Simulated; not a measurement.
## Reading a saddle point

A first-order saddle point of C2H9BrSi, singlet, PBE0-D4/def2-TZVP, with one imaginary mode of 382i cm⁻¹:

Si1  (-0.365, -0.712, 0.059)
C2  (0.659, 0.627, 1.406)
H3  (-1.670, -1.108, 0.609)
H4  (0.613, -1.727, 0.564)
C5  (-0.014, -0.508, -1.747)
H6  (-0.312, 0.970, 0.734)
Br7  (-1.847, 1.708, -0.245)
H8  (0.620, 1.666, 1.753)
H9  (1.623, 0.469, 0.926)
H10  (0.507, -0.023, 2.266)
H11  (-0.939, -0.331, -2.294)
H12  (0.502, -1.396, -2.123)
H13  (0.624, 0.364, -1.907)
(Å)

Basis: def2-TZVPP and def2-QZVPP; cores frozen in the correlated methods. Filled d shells of the heavier atoms are correlated. The def2 sets are not built for correlating such inner shells, so the correlated values are less sure here. Extrapolation: Hartree–Fock as exp(−7.88 √X), correlation as X^−2.97.

**Question.** Which contacts change along the imaginary mode, and what lies on either side? (A judgement: the text doesn't fix the answer.)

**Answer.** The calculation gives: The step is C₂H₈Si (C[SiH2]C) + HBr → CH₅BrSi ([CH3][SiH2][Br]) + CH₄, with the molecules in contact on both sides. Shortening one way: Si1–Br7, C2–H6; lengthening the same way: Si1–C2, H6–Br7.
```csv
pair,one side (Å),saddle (Å),other side (Å)
Si1–Br7,4.04,2.85,2.23
C2–H6,3.39,1.23,1.09
Si1–C2,1.87,2.16,4.07
H6–Br7,1.43,1.96,3.28
```

**Question.** Which side is lower, and how far does the saddle lie above each? (To be estimated.)

**Answer.** The calculation gives: The side with Si1–Br7, C2–H6 short is lower by 24.84 kcal/mol; the saddle lies 62.39 kcal/mol above it and 37.56 kcal/mol above the other (CCSD(T) at an estimated basis limit (MP2 extrapolated from triple and quadruple zeta, plus CCSD(T) − MP2 in triple zeta); electronic energies).

No T1 diagnostic of these runs exceeds 0.010.

Labels in which every atom is bracketed show which atoms are joined, not bond orders.

For scale, one of the runs: CCSD(T)/def2-TZVPP, 278 basis functions, launched by `dft run in.yaml --threads 8 --pin off --events-out ev --progress --plain --max-ram 19148MiB`. Time: 3 min of wall clock on 8 CPU threads of an Arm Neoverse V2; the host was shared. Peak host memory: 7.8 GiB.
